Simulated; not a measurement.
Reactions of `[SiH3][Se]BCl`.

Program: an electronic-structure code. Geometries: PBE0-D4/def2-TZVP. ΔE: electronic, gas phase. CBS: MP2 limit from def2 TZ/QZ plus the TZ coupled-cluster correction, frozen cores. This one scheme is used for every species. Functionals use def2-TZVPP. For Ge, Se outer-core shells are correlated without core-valence functions, which leaves a few kJ/mol of doubt a bond. Scalar relativity is left out up to krypton. One conformer a species, not always the lowest.

```csv
reaction,PBE0-D4 (eV),CCSD(T)/CBS(def2) (eV)
`[SiH3][Se]BCl` + `B[SiH](F)[SiH2]N` → `B[SiH](F)BCl` + `N[SiH2][Se][SiH3]`,0.10,0.05
`[SiH3][Se]BCl` + `OC(F)(F)F` → `FC(F)(F)O[SiH3]` + `ClB[SeH]`,-0.16,-0.26
`[SiH3][Se]BCl` + GeH₄ → `[SiH3][Se][GeH3]` + `BCl`,0.17,0.15
`[SiH3][Se]BCl` + `[AlH2][SiH]1C[SiH2]1` → `[AlH2][Se][SiH3]` + `ClB[SiH]1C[SiH2]1`,-0.06,-0.12
```

Largest T1 diagnostic: 0.015, for `ClB[SiH]1C[SiH2]1`.

Wall times of runs on species here: PBE0-D4/def2-TZVP vibrational analysis (9 runs), 3.1 s to 6.6 min each. They ran on 2 to 4 threads of various Arm Neoverse and Intel Xeon processors (where recorded). Some shared hosts; development build.
